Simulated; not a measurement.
The numbers below are computed, except where a source is named.
All-electron atom: Br III in [Ar] 3d10 4s2 4p3. Code: a radial shooting solver on a logarithmic mesh with Libxc functionals. Model: scalar-relativistic Kohn-Sham, B86b exchange with PBE correlation, spin-polarised, spherical densities, finite nucleus; open shells are filled with parallel spins first; Fermi nuclear charge, rms radius 4.1629 fm.

Normalised radial functions P(r) = r R(r), r in bohr:

```
   r/bohr * 3d up, o 4s up (the largest magnitude, 1.25, reaches the edge; | marks zero, & curves that meet)
 0.004522                             * o
 0.006966                             * o
  0.01073                             *  o
   0.0164                             *  o
  0.02526                             *  o
   0.0389                             |*o
  0.05992                            o| *
   0.0923                        o    |   *
   0.1422                       o     |         *
    0.219                             o                  *
   0.3373                             |       o                 *
   0.5196                             |      o                   *
   0.8003                      o      |                  *
    1.233          o                  |       *
    1.884             o               | *
    2.902                        o    *
    4.469                            o*
    6.885                             &
     10.6                             &
```

3d up: eigenvalue -90.774 eV, 0 radial nodes, <r> = 0.590 bohr, 90 % of the charge inside 0.973 bohr. 4s up: eigenvalue -43.084 eV, 3 radial nodes at r = 0.0547, 0.224, 0.670 bohr, <r> = 1.59 bohr, 90 % of the charge inside 2.33 bohr.

Cost: the run behind this took 0.19 s on one thread of Arm Neoverse V2. The host was shared, so the time is rough.
